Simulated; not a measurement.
Program: an electronic-structure code.

input.yaml

```yaml
crystal:
  periodic: [false, false, false]
  atoms:
    - { symbol: "N", position_ang: [-0.276193, 0.706095, 1.224941] }
    - { symbol: C, position_ang: [0.489262, -0.240332, 0.856203] }
    - { symbol: F, position_ang: [1.20644, -1.030259, 1.675831] }
    - { symbol: O, position_ang: [0.689755, -0.592553, -0.402811] }
    - { symbol: As, position_ang: [-0.170727, 0.607778, -1.58911] }
    - { symbol: H, position_ang: [-0.290666, 0.836492, 2.243494] }
    - { symbol: H, position_ang: [0.042965, -0.420344, -2.728406] }
    - { symbol: H, position_ang: [-1.598536, 0.076121, -1.336043] }
basis:
  gaussian: { orbitals: def2-SVP }
hamiltonian:
  xc: pbe
  dispersion: d4
neb:
  order_check: false
  images: 0
  f_tol: 0.05
  max_iterations: 8
  final_atoms:
    - { symbol: "N", position_ang: [0.43408935, 0.91643242, 1.45338105] }
    - { symbol: C, position_ang: [0.40926513, -0.01611787, 0.6220678] }
    - { symbol: F, position_ang: [0.1007453, -1.3157006, 0.82503631] }
    - { symbol: O, position_ang: [0.73658966, 0.17497738, -0.70008694] }
    - { symbol: As, position_ang: [-0.92954574, 0.73110381, -2.06572121] }
    - { symbol: H, position_ang: [0.11660544, 0.61425324, 2.38290356] }
    - { symbol: H, position_ang: [0.88622626, -0.68533433, -1.1539102] }
    - { symbol: H, position_ang: [-1.6616754, -0.47661604, -1.41957137] }
  initial_path:
    images:
      - { positions_ang: [[-0.276193, 0.706095, 1.224941], [0.489262, -0.240332, 0.856203], [1.20644, -1.030259, 1.675831], [0.689755, -0.592553, -0.402811], [-0.170727, 0.607778, -1.58911], [-0.290666, 0.836492, 2.243494], [0.042965, -0.420344, -2.728406], [-1.598536, 0.076121, -1.336043]] }
      - { positions_ang: [[-0.24322724, 0.69529086, 1.23268553], [0.48754991, -0.24807938, 0.82672778], [1.18739025, -1.0508649, 1.64214782], [0.66901357, -0.55840945, -0.46394202], [-0.2192796, 0.61489217, -1.65727975], [-0.2749148, 0.84528247, 2.25240246], [0.11331397, -0.4228, -2.51762151], [-1.62754606, 0.06768623, -1.3710213]] }
      - { positions_ang: [[-0.21026147, 0.68448672, 1.24043005], [0.48583783, -0.25582676, 0.79725255], [1.1683405, -1.0714708, 1.60846464], [0.64827213, -0.52426591, -0.52507303], [-0.26783219, 0.62200634, -1.7254495], [-0.25916361, 0.85407295, 2.26131092], [0.18366293, -0.42525599, -2.30683702], [-1.65655611, 0.05925146, -1.40599961]] }
      - { positions_ang: [[-0.17729571, 0.67368257, 1.24817458], [0.48412574, -0.26357414, 0.76777733], [1.14929074, -1.09207669, 1.57478146], [0.6275307, -0.49012236, -0.58620405], [-0.31638479, 0.6291205, -1.79361925], [-0.24341241, 0.86286342, 2.27021938], [0.2540119, -0.42771199, -2.09605253], [-1.68556617, 0.0508167, -1.44097791]] }
      - { positions_ang: [[-0.14432995, 0.66287843, 1.2559191], [0.48241366, -0.27132153, 0.7383021], [1.13024099, -1.11268259, 1.54109827], [0.60678927, -0.45597882, -0.64733507], [-0.36493739, 0.63623467, -1.861789], [-0.22766122, 0.87165389, 2.27912784], [0.32436086, -0.43016799, -1.88526804], [-1.71457623, 0.04238193, -1.47595622]] }
      - { positions_ang: [[0.00027488, 0.72626693, 1.30528459], [0.46412653, -0.20752061, 0.70924353], [0.87286707, -1.1634371, 1.36208278], [0.63923936, -0.29823977, -0.66052304], [-0.50608947, 0.65995195, -1.91277205], [-0.14159455, 0.80730373, 2.30507177], [0.46482721, -0.49395957, -1.70242858], [-1.70135102, -0.08736756, -1.46186]] }
      - { positions_ang: [[0.1448797, 0.78965542, 1.35465007], [0.4458394, -0.1437197, 0.68018495], [0.61549315, -1.2141916, 1.18306729], [0.67168946, -0.14050072, -0.673711], [-0.64724156, 0.68366924, -1.9637551], [-0.05552789, 0.74295357, 2.3310157], [0.60529356, -0.55775116, -1.51958912], [-1.68812581, -0.21711706, -1.44776379]] }
      - { positions_ang: [[0.28948453, 0.85304392, 1.40401556], [0.42755227, -0.07991879, 0.65112638], [0.35811922, -1.2649461, 1.0040518], [0.70413956, 0.01723833, -0.68689897], [-0.78839365, 0.70738652, -2.01473816], [0.03053877, 0.6786034, 2.35695963], [0.74575991, -0.62154274, -1.33674966], [-1.67490061, -0.34686655, -1.43366758]] }
      - { positions_ang: [[0.43408935, 0.91643242, 1.45338105], [0.40926513, -0.01611787, 0.6220678], [0.1007453, -1.3157006, 0.82503631], [0.73658966, 0.17497738, -0.70008694], [-0.92954574, 0.73110381, -2.06572121], [0.11660544, 0.61425324, 2.38290356], [0.88622626, -0.68533433, -1.1539102], [-1.6616754, -0.47661604, -1.41957137]] }
```

Command:

```bash
$ dft run input.yaml --threads 2 --pin off --max-ram 3072MiB --backend cpu --events-out ev --progress --plain --runs-dir out
```

Q: Does this input run?

A: The input was rejected before any iteration.

```
Error: 2 input errors — fix all and re-run
  1. invalid value for `neb.images`: must be ≥ 1; got 0
  2. invalid value for `neb.initial_path`: its number of entries is 9 where neb.images is 0 — a listed band holds both endpoints and every movable image in path order, neb.images + 2 = 2 entries, and is never re-spaced: set neb.images to 7, or list 2 entries
```

Time and hardware: the PBE-D4/def2-SVP path search behind this (8 atoms in its input) lasted 0.02 s of wall time on 2 threads of Arm Neoverse N1. The host was shared, so the time is rough. The program was a development build.
